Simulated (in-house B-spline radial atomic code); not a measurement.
Response and correlation of Es XXII (Es21+)

Closed shell [Xe] 4f14 5d10. Computed with a B-spline radial code for spherical atoms: Dirac-Hartree-Fock, relativistic RPA (time-dependent Dirac-Hartree-Fock) for the response and second-order many-body perturbation theory for correlation, no-pair Dirac-Coulomb Hamiltonian, finite nucleus.

Command:
```bash
python run_mb.py task.json out
```
Settings (nuclear radius in fm, box in bohr, cutoff in hartree):
```
basis_form          2
Z                   99
core_configuration  [Xe] 4f14 5d10
rms_radius          5.85048
mass_number         252
speed_of_light      137.036
box_radius          3.796
lmax                7
intervals           57
virtual_cutoff      245025.0
```

Run time, properties included: 15 s on 1 thread of Intel(R) Xeon(R) 6975P-C, on a shared host.

```csv
"multipole (bohr³, bohr⁵, bohr⁷)",uncoupled,coupled RPA
dipole,0.38693,?
quadrupole,0.15802,0.16405
octupole,0.1229,0.13378
```

Question: What is the coupled dipole polarisability?

Answer: 0.31457 atomic units, -19 % against the uncoupled value.

Question: Which subshells carry the dipole polarisability?

Answer: 5d5/2 57.7 %, 5d3/2 35.6 %, 5p3/2 3.4 %.

Question: What does the dipole shielding factor come to?

Answer: The dipole shielding factor is 0.789, against the exact N/Z = 78/99 = 0.788 of the non-relativistic theorem.

Dipole polarisability at imaginary frequency:

```json
{"u (Eh)": "0", "α(iu) (bohr³)": "0.3146"}
{"u (Eh)": "2.06", "α(iu) (bohr³)": "0.2899"}
{"u (Eh)": "5.16", "α(iu) (bohr³)": "0.2081"}
{"u (Eh)": "10.3", "α(iu) (bohr³)": "0.1112"}
{"u (Eh)": "15.5", "α(iu) (bohr³)": "0.06749"}
{"u (Eh)": "20.6", "α(iu) (bohr³)": "0.04653"}
{"u (Eh)": "31", "α(iu) (bohr³)": "0.02682"}
{"u (Eh)": "41.3", "α(iu) (bohr³)": "0.01796"}
{"u (Eh)": "51.6", "α(iu) (bohr³)": "0.01299"}
{"u (Eh)": "72.2", "α(iu) (bohr³)": "0.00778"}
{"u (Eh)": "103", "α(iu) (bohr³)": "0.004384"}
{"u (Eh)": "155", "α(iu) (bohr³)": "0.002191"}
{"u (Eh)": "206", "α(iu) (bohr³)": "0.001329"}
{"u (Eh)": "310", "α(iu) (bohr³)": "0.0006353"}
{"u (Eh)": "516", "α(iu) (bohr³)": "0.0002455"}
{"u (Eh)": "1030", "α(iu) (bohr³)": "6.483e-05"}
```

Question: What dispersion coefficients follow for two such ions (the dispersion part alone)?

Answer: C6 = (3/π)∫α(iu)²du = 0.5674 hartree·bohr⁶ and C8 = 1.636 hartree·bohr⁸.

Lowest J = 1 odd-parity excitations:

```tsv
energy (eV)	oscillator strength	leading channel	weight
138.13	0.00273	5d5/2 → f5/2	0.875
150.02	0.399	5d5/2 → f7/2	0.49
176.95	1.88	5d3/2 → p1/2	0.584
182.86	8.07	5d3/2 → p1/2	0.484
196.08	1.96	5d5/2 → p3/2	0.977
211.78	0.136	5d3/2 → p3/2	0.987
276.79	1.02	5p3/2 → s1/2	0.993
311.71	1.56e-05	5d5/2 → f5/2	0.896
```

Second-order correlation energy by the highest angular momentum of the excited pair (hartree): s -0.04422, p -0.3137, d -0.778, f -1.712, g -1.61, h -0.5852, i -0.2716, k -0.1372.

Question: What is the second-order correlation energy at the partial-wave limit?

Answer: The listed waves sum to -5.4519 hartree; extrapolating the increments as (l + 1/2)⁻⁴ gives -5.7323 hartree, -2 eV per electron.
